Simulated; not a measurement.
Basis sets compared for Zn(nPr)2 (C6H14Zn). Total charge 0; singlet. Geometry r2SCAN-D4/def2-SVP. The program on 4 threads of Arm Neoverse V2 on a shared host; times are rough, and most runs start from earlier orbitals.

```xyz
21

C    -1.6908   -0.5178   -0.8192
C    -2.2267   -1.8854   -0.3751
C    -3.5492   -2.2626   -1.0398
C     1.6880    0.5204    0.8206
C     2.2275    1.8859    0.3746
C     3.5510    2.2603    1.0389
Zn   -0.0016    0.0019    0.0006
H    -1.5711   -0.5079   -1.9210
H    -2.4478    0.2629   -0.6058
H    -2.3605   -1.9028    0.7231
H    -1.4810   -2.6741   -0.5897
H    -3.4418   -2.2981   -2.1370
H    -3.9144   -3.2477   -0.7050
H    -4.3305   -1.5182   -0.8114
H     2.4433   -0.2625    0.6088
H     1.5676    0.5125    1.9222
H     1.4838    2.6768    0.5881
H     2.3614    1.9015   -0.7236
H     4.3303    1.5136    0.8114
H     3.9188    3.2441    0.7030
H     3.4436    2.2974    2.1360
```

Another isomer (singlet) lies 0.32 eV lower at PBE0-D4/def2-TZVP; other spin states weren't run for this one.

Binding counts from free atoms (C triplet, Zn singlet, H doublet) in the same basis, without a counterpoise term.

| level | functions | energy (Eh) | HOMO (eV) | LUMO (eV) | binding per atom (eV) | wall time |
| --- | --- | --- | --- | --- | --- | --- |
| PBE-D4/def2-SVP | 185 | -2015.4167 | -5.38 | -0.24 | 3.98 | 2.5 s |
| PBE0-D4/def2-SVP | 185 | -2015.4953 | -6.52 | 0.47 | 3.95 | 4.1 s |

Problem. Estimate the rows for PBE-D4/def2-TZVP (with forces), PBE0-D4/def2-TZVP.

Solution. 
```
                         level  functions  energy (Eh)  HOMO (eV)  LUMO (eV)  binding per atom (eV)  wall time
PBE-D4/def2-TZVP (with forces)        318   -2015.9366      -5.49      -0.77                   3.93      5.5 s
             PBE0-D4/def2-TZVP        318   -2015.9981      -6.58      -0.04                   3.90       11 s
```
